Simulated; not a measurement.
H$_{6}$BN, triplet, at the geometry of the source list (a higher spin typed on purpose: for a closed-shell molecule this is an excited state); SVWN5/cc-pVDZ.

Input for the program:
Input:
```yaml
crystal:
  periodic: [false, false, false]
  atoms:
    - {symbol: B, position_ang: [-0.82450000, 0.10850000, -0.01790000]}
    - {symbol: N, position_ang: [0.82090000, -0.11000000, 0.01830000]}
    - {symbol: H, position_ang: [-1.22580000, -0.63090000, -0.85970000]}
    - {symbol: H, position_ang: [-0.98570000, 1.25740000, -0.28830000]}
    - {symbol: H, position_ang: [-1.20760000, -0.17230000, 1.07380000]}
    - {symbol: H, position_ang: [1.01810000, -1.06680000, 0.28750000]}
    - {symbol: H, position_ang: [1.21580000, 0.53540000, 0.69280000]}
    - {symbol: H, position_ang: [1.18890000, 0.07880000, -0.90660000]}
basis:
  gaussian:
    orbitals: cc-pVDZ
    final_grid: {core_spheres: 6, valence_spheres: 12, degree: 29}
hamiltonian:
  xc: {name: SVWN5}
magnetization: {spin_polarized: true, initial_magnetization: 2}
```

Task: What does the program print? Leave out banner, timings and long lists.

Result: 
```
Functional definition: SVWN5
700 factors; their error is unknown
mean field evaluation 1: about -2227.0973 eV, gradient 4.1e1 eV
mean field evaluation 2: about -2207.3346 eV, gradient 7.3e1 eV
mean field evaluation 4: about -2234.6172 eV, gradient 1.0e1 eV
mean field evaluation 8: about -2235.1257 eV, gradient 6.1e0 eV
mean field evaluation 16: about -2235.4605 eV, gradient 4.3e-2 eV
mean field evaluation 32: about -2232.1961 eV, gradient 8.2e0 eV
mean field evaluation 64: about -2235.4025 eV, gradient 2.4e-2 eV
mean field -2235.46048830 eV, -82.1516576954 hartree, gradient 1.9e-5 eV, S^2 2.001681; 5 other end points of the search recorded, 0 dependent functions left out
reference -2235.46051784 eV, -82.1516587809 hartree; 10, 8 occupied and 48, 50 virtual orbitals, 700 factors
Total energy: -2235.46051784 eV, -82.1516587809 hartree
```
